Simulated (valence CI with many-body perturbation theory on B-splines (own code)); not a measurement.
Mc⁸⁴⁺ in brief

Computed by valence CI with perturbative core correlation (CI+MBPT): three valence electrons over a frozen Dirac-Fock core [Ar] 3d10, a basis of 11 s, 11 p, 9 d, 7 f, 5 g, 2 h, 1 i functions for each j, with the one-electron correlation potential Σ1, the two-electron term Σ2, the three-electron term Σ3, Breit, model QED; selected CI, second order for the rest (own B-spline code, finite nucleus).

No measured spectrum was set against this ion. As an estimate, large intervals hold to a few tenths of a per cent, small ones and those within an open d or f shell to about a per cent. The start configuration was taken from a lighter ion of the sequence.

Levels are named by their leading jj configuration (3d3/2^4 stands for four electrons in 3d with j = 3/2), which in mixed levels can hold well under half, so a name can repeat and another be missing.

Rates and lifetimes use the calculated energies. Strong lines usually hold to 10 to 20 %, long lifetimes can be off by a factor of two.

Task: What is the ground level?

Result: (4s^2 4p1/2) J=1/2, composition 100 % 4s2 4p 2P°, g = 0.641.

Task: Where does the other parity begin?

Result: At (4s 4p1/2^2) J=1/2, 16.01 Ry.

Task: What is the ionisation energy?

Result: 8428.4 eV.

Task: How well does LS coupling describe the low levels?

Result: Among the lowest 20 levels the leading LS term, summed over configurations, holds 64 % on average. For single configurations the figures are 63 % in LS and 99 % in jj coupling. Terms mix most in the J = 3/2 level at 123.02 Ry, where the leading one holds 34 %.

Task: What are the static dipole polarisabilities of the lowest levels?

Result: (4s^2 4p1/2) J=1/2 0.00220 bohr³, of which the core gives 0.000241.

Cost: the calculation behind this took 5.2 min of wall time on one thread of AMD EPYC 7R43 (Zen 3). The host was shared with other jobs.
